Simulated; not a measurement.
C₆H₁₉NZr₂⁺, that is [(Me)3Zr]2NH with one electron fewer. The state is a doublet with charge 1. Geometry PBE-D4/def2-SVP, that of the neutral singlet; atoms count from 1.

```xyz
28

Zr   -1.5992   -0.1868   -0.8554
C    -0.2152    0.6388   -2.3925
C    -2.7904    1.5058   -0.0150
C    -3.0209   -1.6776   -1.7075
N    -0.4380   -0.9797    0.6266
Zr    1.4134   -0.2620    1.1137
C     2.0063   -0.8781    3.1741
C     1.3329    1.9572    0.9342
C     2.9248   -1.0316   -0.3381
H    -0.3823    1.7379   -2.4779
H     0.8662    0.4852   -2.1780
H    -0.4201    0.1879   -3.3912
H    -3.0976    2.1904   -0.8414
H    -3.7246    1.1285    0.4637
H    -2.2522    2.1161    0.7436
H    -2.7387   -1.9456   -2.7518
H    -3.0891   -2.6248   -1.1273
H    -4.0445   -1.2362   -1.7418
H    -0.7962   -1.7964    1.1524
H     3.1082   -1.0447    3.2200
H     1.7560   -0.0864    3.9179
H     1.5173   -1.8202    3.5119
H     2.1581    2.3111    0.2739
H     1.4797    2.4233    1.9365
H     0.3821    2.3590    0.5189
H     3.7400   -1.5565    0.2134
H     2.5297   -1.7359   -1.1013
H     3.3942   -0.1788   -0.8816
```

In the def2 sets Zr takes a core potential; there is no spin–orbit coupling.

(1) Estimate the Mulliken populations from the PBE0/def2-TZVP orbitals of the program.

(2) Where does the spin sit?

(3) And the Mayer bond orders between bonded heavy atoms (over 0.3)?

Answers

(1) 
| atom | charge (e) | spin (α − β) | d electrons |
| --- | --- | --- | --- |
| Zr1 | 1.27 | 0.01 | 1.90 |
| C2 | -0.74 | 0.02 | – |
| C3 | -0.69 | 0.24 | – |
| C4 | -0.69 | 0.13 | – |
| N5 | -0.94 | 0.21 | – |
| Zr6 | 1.27 | 0.01 | 1.90 |
| C7 | -0.70 | 0.09 | – |
| C8 | -0.72 | 0.04 | – |
| C9 | -0.70 | 0.25 | – |
| H10 | 0.18 | 0.00 | – |
| H11 | 0.16 | 0.00 | – |
| H12 | 0.19 | 0.00 | – |
| H13 | 0.19 | 0.00 | – |
| H14 | 0.20 | 0.00 | – |
| H15 | 0.18 | 0.00 | – |
| H16 | 0.19 | 0.00 | – |
| H17 | 0.18 | 0.00 | – |
| H18 | 0.19 | 0.00 | – |
| H19 | 0.28 | -0.01 | – |
| H20 | 0.19 | 0.00 | – |
| H21 | 0.19 | 0.00 | – |
| H22 | 0.18 | 0.00 | – |
| H23 | 0.18 | 0.00 | – |
| H24 | 0.19 | 0.00 | – |
| H25 | 0.16 | 0.00 | – |
| H26 | 0.20 | 0.00 | – |
| H27 | 0.19 | 0.00 | – |
| H28 | 0.19 | 0.00 | – |
Mulliken values and Mayer orders depend strongly on the basis.

(2) Summed by element: Zr 0.02, C 0.77, N 0.21, H -0.01, of 1 unpaired in all. Largest on single atoms: C9 0.25, C3 0.24, N5 0.21.

(3) Zr1–C2 0.98 (2.23 Å); Zr1–C3 0.79 (2.23 Å); Zr1–C4 0.92 (2.23 Å); Zr1–N5 0.93 (2.04 Å); N5–Zr6 0.93 (2.04 Å); Zr6–C7 0.94 (2.23 Å); Zr6–C8 0.96 (2.23 Å); Zr6–C9 0.78 (2.23 Å).
